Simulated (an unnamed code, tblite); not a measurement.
Removing an electron: Mo(C6H5F)(CO)3 (C₉H₅FMoO₃). Total charge 0; singlet. Geometry: PBE-D4/def2-SVP. The unnamed code, gas phase; energy differences of separate SCF runs; the oxidised species was run as a doublet alone.

Cartesian coordinates in Å:
```
Mo 0.006 0.046 0.702
C 0.184 1.240 -1.328
F 0.377 2.551 -1.507
C 1.320 0.385 -1.249
C 1.096 -1.015 -1.062
C -0.227 -1.551 -1.030
C -1.339 -0.657 -1.066
C -1.149 0.749 -1.253
H 2.328 0.812 -1.317
H 1.961 -1.688 -0.977
H -0.385 -2.629 -0.903
H -2.361 -1.053 -0.983
H -1.992 1.448 -1.323
C 0.262 1.744 1.680
O 0.418 2.769 2.215
C 1.246 -0.794 1.987
O 1.992 -1.312 2.721
C -1.433 -0.387 1.981
O -2.303 -0.659 2.712
```

In the def2 sets Mo takes a core potential; there is no spin–orbit coupling. The xTB rows come from tblite. B3LYP takes the VWN-RPA correlation. Single mean-field runs in def2-TZVP are fitted with def2-universal-jkfit. HOMO above LUMO, or a gap near zero within one spin, warns that the state may not be the lowest or that an electron is smeared out.

**Question.** Estimate orbital energies and vertical ionisation energies at: GFN1-xTB; GFN2-xTB; LDA (SPW92)/def2-TZVP; PBE-D4/def2-TZVP; r2SCAN-D4/def2-TZVP; B3LYP-D4/def2-TZVP; PBE0-D4/def2-TZVP; r2SCAN0-D4/def2-TZVP.

**Answer.** 
```
                level  −HOMO (eV)  vertical IE (eV)  −LUMO (eV)  HOMO–LUMO gap (eV)                                     remarks
             GFN1-xTB       11.46             13.96        9.02                2.44                                           –
             GFN2-xTB       10.18             12.64        7.83                2.36                                           –
LDA (SPW92)/def2-TZVP        5.70              8.15        2.85                2.85  gap within one spin near zero (+1 doublet)
     PBE-D4/def2-TZVP        5.43              7.85        2.58                2.85                                           –
  r2SCAN-D4/def2-TZVP        5.56              7.81        2.50                3.07                                           –
   B3LYP-D4/def2-TZVP        6.12              7.83        1.97                4.14                                           –
    PBE0-D4/def2-TZVP        6.29              7.77        1.79                4.50                                           –
 r2SCAN0-D4/def2-TZVP        6.41              7.74        1.75                4.66                                           –
```

  Raw xTB energy differences between charge states are shifted by several eV; the methods need an empirical correction for them.

Time and hardware: 16 timed runs behind this (inputs of 19 atoms), on 1 to 2 threads of AMD EPYC 7R13, plus one NVIDIA H100 GPU for 12 of the runs. Of these: PBE-D4/def2-TZVP single point in the unnamed code (2 runs), 3.8 to 7 s each on one NVIDIA H100 GPU, with 2 threads; r2SCAN-D4/def2-TZVP single point in the unnamed code (2 runs), 2.9 to 9.5 s each on one NVIDIA H100 GPU, with 2 threads; PBE0-D4/def2-TZVP single point in the unnamed code (2 runs), 4.5 to 10 s each on one NVIDIA H100 GPU, with 2 threads. The times give a sense of scale, and aren't a controlled comparison. The hosts and some GPUs were shared, and the unnamed code was a development build.
